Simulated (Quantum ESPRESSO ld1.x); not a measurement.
Ionisation ladder of polonium, from Po to Po21+. Each ion is in the ground configuration listed by NIST, and IE = E(next ion) - E(this ion). All-electron calculation, Dirac Kohn-Sham, BLYP, spin-unpolarised, spherical densities, point nucleus; open shells are shared between the two j in proportion to 2j + 1. Program: ld1.x of Quantum ESPRESSO 7.5.

| species | configuration | E (hartree) | IE, Delta-SCF (eV) | -e(HOMO) (eV) | HOMO | IE, NIST (eV) | kind | error (eV) |
|---|---|---|---|---|---|---|---|---|
| Po | [Hg] 6p4 | -22248.88 | 9.263 | 4.853 | 6p3/2 | 8.418 | exp. | +0.845 |
| Po+ | [Hg] 6p3 | -22248.54 | 17.113 | 12.106 | 6p3/2 | 19 | semi-emp. | -2.187 |
| Po2+ | [Hg] 6p2 | -22247.91 | 25.736 | 20.244 | 6p3/2 | 27 | semi-emp. | -1.564 |
| Po3+ | [Hg] 6p1 | -22246.97 | 34.973 | 29.055 | 6p3/2 | 36 | theory | -1.027 |
| Po4+ | [Hg] | -22245.68 | 59.725 | 53.850 | 6s1/2 | 57 | theory | +2.725 |
| Po5+ | [Xe] 4f14 5d10 6s1 | -22243.49 | 71.759 | 65.671 | 6s1/2 | 69 | theory | +2.659 |
| Po6+ | [Xe] 4f14 5d10 | -22240.85 | 110.15 | 99.419 | 5d5/2 | 108 | theory | +2.1 |
| Po7+ | [Xe] 4f14 5d9 | -22236.80 | 129.13 | 117.99 | 5d5/2 | 125 | theory | +4.1 |
| Po8+ | [Xe] 4f14 5d8 | -22232.06 | 148.77 | 137.23 | 5d5/2 | 146 | theory | +2.7 |
| Po9+ | [Xe] 4f14 5d7 | -22226.59 | 169.00 | 157.10 | 5d5/2 | 166 | theory | +3.0 |
| Po10+ | [Xe] 4f14 5d6 | -22220.38 | 189.81 | 177.54 | 5d5/2 | 186 | theory | +3.8 |
| Po11+ | [Xe] 4f14 5d5 | -22213.40 | 211.16 | 198.55 | 5d5/2 | 209 | theory | +2.2 |
| Po12+ | [Xe] 4f14 5d4 | -22205.64 | 233.01 | 220.07 | 5d5/2 | 235 | theory | -2.0 |
| Po13+ | [Xe] 4f14 5d3 | -22197.08 | 255.36 | 242.09 | 5d5/2 | 257 | theory | -1.6 |
| Po14+ | [Xe] 4f14 5d2 | -22187.70 | 278.16 | 264.59 | 5d5/2 | 281 | theory | -2.8 |
| Po15+ | [Xe] 4f14 5d1 | -22177.47 | 301.42 | 287.54 | 5d5/2 | 304 | theory | -2.6 |
| Po16+ | [Xe] 4f14 | -22166.40 | 415.60 | 391.18 | 5p3/2 | 416 | theory | -0.4 |
| Po17+ | [Kr] 4d10 4f14 5s2 5p5 | -22151.12 | 442.54 | 417.65 | 5p3/2 | 444 | theory | -1.5 |
| Po18+ | [Kr] 4d10 4f14 5s2 5p4 | -22134.86 | 469.81 | 444.46 | 5p3/2 | 473 | theory | -3.2 |
| Po19+ | [Kr] 4d10 4f14 5s2 5p3 | -22117.59 | 497.38 | 471.58 | 5p3/2 | 502 | theory | -4.6 |
| Po20+ | [Kr] 4d10 4f14 5s2 5p2 | -22099.32 | 525.24 | 498.98 | 5p3/2 | 560 | theory | -34.8 |
| Po21+ | [Kr] 4d10 4f14 5s2 5p1 | -22080.01 | 553.37 | 526.66 | 5p3/2 | 590 | theory | -36.6 |

Reference values: NIST Atomic Spectra Database (exp. = measured, semi-emp. = semi-empirical, theory = theoretical value adopted there). The ionisation energy per charge of the ion left behind rises most, in proportion, at Po4+ ([Hg]), from 8.743 to 11.945 eV. Against the entries that are not theoretical the mean signed error is -2.3 % and the largest -11.3 %. Spin polarisation and multiplet splitting are left out, so open shells lie too high by an amount that depends on their filling. Sharing an open shell by 2j + 1 raises it above the true ground level by a part of the spin-orbit splitting, which enters the differences from NIST.

Beside tabulated values, note that spin-unpolarised runs miss the spin-polarisation part of the exchange energy of open shells.

Cost: 23 timed runs behind this needed 0.79 to 1.7 s of wall time each (median 1.4 s), on one thread (processor not recorded).
